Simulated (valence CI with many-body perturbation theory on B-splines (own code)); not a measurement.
# Fm79+: calculated level list

Computed by relativistic CI+MBPT: three valence electrons over a frozen Dirac-Fock core [Ar], a basis of 9 s, 9 p, 10 d, 8 f, 5 g, 3 h, 1 i functions for each j, with the one-electron correlation potential Σ1, the two-electron term Σ2, the three-electron term Σ3, Breit, model QED; selected CI, second order for the rest (own B-spline code, finite nucleus).

No measured spectrum was set against this ion. As an estimate, large intervals hold to a few tenths of a per cent, small ones and those within an open d or f shell to about a per cent. The list stops below the first excitations out of the core. Only levels of the ground parity were solved; by the run's estimate the other parity begins above the list, which can be wrong where configurations are misplaced.

Levels 1 to 7 of 7, with energies above the lowest level, (3d3/2^3) J=3/2. "Leading %" is the weight of the configuration and term that name the level; weights of strongly mixed levels are sums over their largest components and can fall short. In the jj column 3d3/2^4 stands for four electrons in 3d with j = 3/2. Lifetimes count E1, E2, E3, M1 and M2 decay at the calculated energies, and are blank where another channel may lead or the interval is too uncertain; long ones can be off by a factor of two.

| No. | Configuration | Term | J | E (cm⁻¹) | Leading % | Leading jj | g | Lifetime |
| --- | --- | --- | --- | --- | --- | --- | --- | --- |
| 1 | 3d3 | 2D | 3/2 | 0 | 44 | 3d3/2^3 (100 %) | 0.752 |  |
| 2 | 3d3 | 4F | 5/2 | 2341700 | 77 | 3d3/2^2 3d5/2 (100 %) | 1.048 | 3.78 ns |
| 3 | 3d3 | 4P | 3/2 | 2411800 | 38 | 3d3/2^2 3d5/2 (100 %) | 1.131 | 4.86 ns |
| 4 | 3d3 | 2H | 9/2 | 2436100 | 51 | 3d3/2^2 3d5/2 (100 %) | 1.005 |  |
| 5 | 3d3 | 2G | 7/2 | 2455300 | 51 | 3d3/2^2 3d5/2 (100 %) | 1.012 | 7.49 μs |
| 6 | 3d3 | 4P | 1/2 | 2475000 | 55 | 3d3/2^2 3d5/2 (100 %) | 1.743 | 13.3 ns |
| 7 | 3d3 | 2D | 5/2 | 2776800 | 54 | 3d3/2^2 3d5/2 (100 %) | 1.176 | 70.5 ns |

The ionisation energy to 3d2 3F_2 of the next ion comes out as 10863 eV (NIST: 10860 ± 140 eV (theoretical)). All 7 levels together are meant to be complete up to 2818900 cm⁻¹.

The run behind this took 20 s (wall time) on one thread of Intel Xeon 6975P-C (Granite Rapids). The host was shared with other jobs, which can slow a run.
